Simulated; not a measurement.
Two isomers of C2H8O2Si: A = `CO[SiH](C)O`, B = `CO[SiH2]OC`.

Calculated with an electronic-structure code (gas phase, PBE0-D4/def2-TZVP geometries, no zero-point term in ΔE). CCSD(T)/CBS is the MP2 limit (def2-TZVPP, def2-QZVPP) plus CCSD(T) − MP2 in def2-TZVPP, frozen cores. DFT in def2-TZVPP. B3LYP here is the variant with VWN-RPA as its local correlation; programs differ in this. Each species was taken in one conformer, which may not be the lowest.

**Question.** Which is lower in electronic energy at CCSD(T)/CBS, and by how much? (Estimate.)

**Answer.** The calculation gave: A, by 25.5 kcal/mol.

**Question.** Give E(B) − E(A) in kcal/mol with B3LYP-D4, CCSD/def2-TZVPP, MP2/def2-TZVPP, CCSD(T)/def2-TZVPP, ωB97M-V, PBE-D4, B3LYP. (An estimate is asked.)

**Answer.** Computed: B3LYP-D4 23.5, CCSD/def2-TZVPP 24.4, MP2/def2-TZVPP 26.1, CCSD(T)/def2-TZVPP 24.6, ωB97M-V 25.3, PBE-D4 24.8, B3LYP 23.3. None reverses the order clearly.

Largest T1 diagnostic: 0.011.

In def2-TZVPP, CCSD(T) changes the Hartree–Fock value by +3.2 kcal/mol (the triples alone add +0.2 kcal/mol) and MP2 changes it by +4.6 kcal/mol.

Wall-clock time of a run on species here: PBE0-D4/def2-TZVP vibrational analysis, 3.4 min. It ran on 4 threads of Intel Xeon Platinum 8259CL. Shared host; development build.
